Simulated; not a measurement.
Wavefunction ladder for `C=C(C)[SiH2]F`

Z-matrix (Å, degrees):
```
C
C 1 1.500
H 1 1.093 2 111.3
H 1 1.095 2 111.3 3 120.6
H 1 1.095 2 111.3 3 -120.6
Si 2 1.857 1 118.2 3 179.9
C 2 1.332 1 122.6 3 -0.1
F 6 1.602 2 109.3 1 -179.9
H 6 1.486 2 111.3 1 61.0
H 6 1.486 2 111.3 1 -60.9
H 7 1.085 2 121.9 1 -180.0
H 7 1.088 2 121.5 1 0.0
```

Total charge 0; spin multiplicity 1. The structure was optimised at the PBE0-D4/def2-TZVP level. It is one conformer, not always the lowest. Frozen core, restricted reference. CBS rows extrapolate triple and quadruple zeta; past MP2 they add the triple-zeta difference.

| basis | HF (Eh) | MP2 corr. |
| --- | --- | --- |
| def2-TZVPP | -506.20236 | -0.87104 |
| def2-QZVPP | -506.22183 | -0.93652 |

Q: Estimate the CCSD correlation energy and the (T) correction in each basis where they were run (hartree).

A: 
```
     basis  CCSD corr.       (T)
def2-TZVPP    -0.91520  -0.03468
 CBS(def2)    -1.02920     as TZ
```

Wall times of runs on this molecule (12 atoms): PBE0-D4/def2-TZVPP single point, 2.2 s; MP2/def2-QZVPP single point, 18 s; PBE0-D4/def2-TZVP relaxation, 22 s. They ran on 4 threads of Arm Neoverse V2. The hosts were shared with other jobs. The program was a development build.
